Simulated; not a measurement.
Basis sets compared for Ge(NCO)H3 (CH₃GeNO). Total charge 0; singlet. Geometry r2SCAN-D4/def2-SVP. The program on 4 threads of INTEL XEON PLATINUM 8581C on a shared host; times are rough, and most runs start from earlier orbitals.

```
atom   x (Å)   y (Å)   z (Å)
 Ge1   0.059  -0.398   1.002
  N2  -0.142   0.497  -0.570
  C3  -0.119   0.736  -1.747
  O4  -0.116   1.017  -2.889
  H5  -0.698  -1.726   0.893
  H6  -0.540   0.499   2.084
  H7   1.557  -0.626   1.226
```

The 6-31G sets use Cartesian d functions.

Binding counts from free atoms (Ge triplet, N quartet, C triplet, O triplet, H doublet) in the same basis, without a counterpoise term.

| level | functions | energy (Eh) | HOMO (eV) | LUMO (eV) | binding per atom (eV) | wall time |
| --- | --- | --- | --- | --- | --- | --- |
| HF/STO-3G | 36 | -2218.4842 | -7.90 | 9.53 | 2.82 | 0.2 s |
| HF/6-31G | 62 | -2243.8739 | -11.54 | 2.85 | 2.13 | 0.25 s |
| PBE-D4/def2-SVP | 89 | -2246.0181 | -6.83 | -0.48 | 4.08 | 0.4 s |
| PBE-D4/def2-TZVP (with forces) | 159 | -2246.4758 | -7.00 | -0.76 | 4.03 | 1.1 s |
| r2SCAN-D4/def2-TZVP | 159 | -2246.8806 | -7.32 | -0.39 | 3.91 | 2.7 s |
| PBE0-D4/def2-SVP | 89 | -2246.0698 | -8.27 | 0.39 | 3.92 | 0.65 s |
| PBE0-D4/def2-TZVP | 159 | -2246.5259 | -8.39 | 0.10 | 3.89 | 1.2 s |

Task: Estimate the rows for PBE-D4/def2-TZVPD, r2SCAN-D4/def2-TZVPD, PBE0-D4/def2-TZVPD.

Result: 
```
               level  functions  energy (Eh)  HOMO (eV)  LUMO (eV)  binding per atom (eV)  wall time
   PBE-D4/def2-TZVPD        195   -2246.4771      -7.04      -0.99                   4.03      1.1 s
r2SCAN-D4/def2-TZVPD        195   -2246.8817      -7.33      -0.54                   3.91      1.4 s
  PBE0-D4/def2-TZVPD        195   -2246.5271      -8.41      -0.26                   3.89      1.6 s
```

Hardware for the timed runs behind this: 4 threads of Intel Xeon Platinum 8581C. The machines were shared with other jobs. The program was a development build.
